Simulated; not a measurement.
All-electron atom: Th in [Rn] 6d2 7s2.

All-electron calculation, Dirac Kohn-Sham, PBE, spin-unpolarised, spherical densities, finite nucleus; open shells are shared between the two j in proportion to 2j + 1; Fermi nuclear charge, rms radius 5.7848 fm. Program: a radial shooting solver on a logarithmic mesh with Libxc functionals.

Energy parts (Ry):
part                        energy
total                  -53044.2341
kinetic                 64143.9094
electron-nucleus      -136126.3304
Hartree                 19856.8006
exchange-correlation     -918.6136

Orbitals (lengths in bohr, moments of r in powers of bohr; <r^-3> diverges for s and p1/2):
[
 {"orbital": "1s1/2", "occ.": "2", "eigenvalue (Ry)": "-8060.171", "<r^2>": "0.0002787", "<r^4>": "2.205e-07", "<1/r>": "117.8", "<r^-3>": "-", "small-component weight": "1.21e-01"},
 {"orbital": "2s1/2", "occ.": "2", "eigenvalue (Ry)": "-1493.135", "<r^2>": "0.004121", "<r^4>": "0.00003025", "<1/r>": "29.65", "<r^-3>": "-", "small-component weight": "2.84e-02"},
 {"orbital": "2p1/2", "occ.": "2", "eigenvalue (Ry)": "-1440.069", "<r^2>": "0.002849", "<r^4>": "0.00001738", "<1/r>": "29.63", "<r^-3>": "-", "small-component weight": "2.85e-02"},
 {"orbital": "2p3/2", "occ.": "4", "eigenvalue (Ry)": "-1187.782", "<r^2>": "0.004017", "<r^4>": "0.00003171", "<1/r>": "22.22", "<r^-3>": "32620", "small-component weight": "2.43e-02"},
 {"orbital": "3s1/2", "occ.": "2", "eigenvalue (Ry)": "-374.1537", "<r^2>": "0.02664", "<r^4>": "0.001078", "<1/r>": "10.82", "<r^-3>": "-", "small-component weight": "9.71e-03"},
 {"orbital": "3p1/2", "occ.": "2", "eigenvalue (Ry)": "-349.7473", "<r^2>": "0.02397", "<r^4>": "0.0009164", "<1/r>": "10.73", "<r^-3>": "-", "small-component weight": "9.67e-03"},
 {"orbital": "3p3/2", "occ.": "4", "eigenvalue (Ry)": "-291.9675", "<r^2>": "0.03013", "<r^4>": "0.001421", "<1/r>": "8.776", "<r^-3>": "8014", "small-component weight": "8.44e-03"},
 {"orbital": "3d3/2", "occ.": "4", "eigenvalue (Ry)": "-252.5075", "<r^2>": "0.02268", "<r^4>": "0.0009056", "<1/r>": "8.678", "<r^-3>": "1422", "small-component weight": "8.33e-03"},
 {"orbital": "3d5/2", "occ.": "6", "eigenvalue (Ry)": "-240.6481", "<r^2>": "0.02432", "<r^4>": "0.001028", "<1/r>": "8.274", "<r^-3>": "1108", "small-component weight": "8.02e-03"},
 {"orbital": "4s1/2", "occ.": "2", "eigenvalue (Ry)": "-94.04223", "<r^2>": "0.1243", "<r^4>": "0.02218", "<1/r>": "4.631", "<r^-3>": "-", "small-component weight": "3.49e-03"},
 {"orbital": "4p1/2", "occ.": "2", "eigenvalue (Ry)": "-83.06540", "<r^2>": "0.1243", "<r^4>": "0.02270", "<1/r>": "4.524", "<r^-3>": "-", "small-component weight": "3.39e-03"},
 {"orbital": "4p3/2", "occ.": "4", "eigenvalue (Ry)": "-68.17509", "<r^2>": "0.1525", "<r^4>": "0.03397", "<1/r>": "3.851", "<r^-3>": "2086", "small-component weight": "2.92e-03"},
 {"orbital": "4d3/2", "occ.": "4", "eigenvalue (Ry)": "-50.46755", "<r^2>": "0.1530", "<r^4>": "0.03627", "<1/r>": "3.667", "<r^-3>": "345.1", "small-component weight": "2.71e-03"},
 {"orbital": "4d5/2", "occ.": "6", "eigenvalue (Ry)": "-47.71262", "<r^2>": "0.1621", "<r^4>": "0.04061", "<1/r>": "3.526", "<r^-3>": "261.9", "small-component weight": "2.59e-03"},
 {"orbital": "4f5/2", "occ.": "6", "eigenvalue (Ry)": "-24.48945", "<r^2>": "0.1589", "<r^4>": "0.04570", "<1/r>": "3.248", "<r^-3>": "63.48", "small-component weight": "2.25e-03"},
 {"orbital": "4f7/2", "occ.": "8", "eigenvalue (Ry)": "-23.78714", "<r^2>": "0.1635", "<r^4>": "0.04832", "<1/r>": "3.195", "<r^-3>": "59.57", "small-component weight": "2.20e-03"},
 {"orbital": "5s1/2", "occ.": "2", "eigenvalue (Ry)": "-20.69287", "<r^2>": "0.5453", "<r^4>": "0.4178", "<1/r>": "2.034", "<r^-3>": "-", "small-component weight": "1.09e-03"},
 {"orbital": "5p1/2", "occ.": "2", "eigenvalue (Ry)": "-16.50636", "<r^2>": "0.5965", "<r^4>": "0.5092", "<1/r>": "1.923", "<r^-3>": "-", "small-component weight": "9.98e-04"},
 {"orbital": "5p3/2", "occ.": "4", "eigenvalue (Ry)": "-13.09641", "<r^2>": "0.7322", "<r^4>": "0.7680", "<1/r>": "1.677", "<r^-3>": "475.9", "small-component weight": "8.41e-04"},
 {"orbital": "5d3/2", "occ.": "4", "eigenvalue (Ry)": "-6.94551", "<r^2>": "0.9480", "<r^4>": "1.363", "<1/r>": "1.453", "<r^-3>": "64.01", "small-component weight": "6.56e-04"},
 {"orbital": "5d5/2", "occ.": "6", "eigenvalue (Ry)": "-6.44331", "<r^2>": "1.008", "<r^4>": "1.543", "<1/r>": "1.401", "<r^-3>": "47.98", "small-component weight": "6.22e-04"},
 {"orbital": "6s1/2", "occ.": "2", "eigenvalue (Ry)": "-3.34870", "<r^2>": "2.642", "<r^4>": "9.988", "<1/r>": "0.8633", "<r^-3>": "-", "small-component weight": "2.67e-04"},
 {"orbital": "6p1/2", "occ.": "2", "eigenvalue (Ry)": "-2.14198", "<r^2>": "3.323", "<r^4>": "16.32", "<1/r>": "0.7644", "<r^-3>": "-", "small-component weight": "2.13e-04"},
 {"orbital": "6p3/2", "occ.": "4", "eigenvalue (Ry)": "-1.56706", "<r^2>": "4.261", "<r^4>": "27.16", "<1/r>": "0.6635", "<r^-3>": "77.63", "small-component weight": "1.68e-04"},
 {"orbital": "6d3/2", "occ.": "0.8", "eigenvalue (Ry)": "-0.25015", "<r^2>": "11.02", "<r^4>": "225.2", "<1/r>": "0.4238", "<r^-3>": "5.054", "small-component weight": "6.86e-05"},
 {"orbital": "6d5/2", "occ.": "1.2", "eigenvalue (Ry)": "-0.21194", "<r^2>": "12.36", "<r^4>": "287.9", "<1/r>": "0.4006", "<r^-3>": "3.560", "small-component weight": "6.13e-05"},
 {"orbital": "7s1/2", "occ.": "2", "eigenvalue (Ry)": "-0.32434", "<r^2>": "18.71", "<r^4>": "536.8", "<1/r>": "0.3093", "<r^-3>": "-", "small-component weight": "3.74e-05"},
 {"orbital": "7p1/2", "occ.": "0", "eigenvalue (Ry)": "-0.12580", "<r^2>": "32.56", "<r^4>": "1744", "<1/r>": "0.2346", "<r^-3>": "-", "small-component weight": "2.06e-05"},
 {"orbital": "7p3/2", "occ.": "0", "eigenvalue (Ry)": "-0.08224", "<r^2>": "44.43", "<r^4>": "3282", "<1/r>": "0.2001", "<r^-3>": "5.661", "small-component weight": "1.50e-05"}
]

The highest occupied level is 6d5/2 at -2.884 eV. Summed over all electrons, <r^2> = 110.5 bohr^2, which gives a Langevin (diamagnetic) susceptibility term of -87.5 x 10^-6 cm^3/mol. The electron density at the nucleus is 5.217e+06 e/bohr^3. The density falls to 0.001 e/bohr^3 at r = 5.47 bohr.

Run on one thread of a shared host, so times are rough (Intel(R) Xeon(R) Platinum 8488C): 0.21 s of CPU time, 0.21 s wall, 15 iterations on 2440 mesh points.
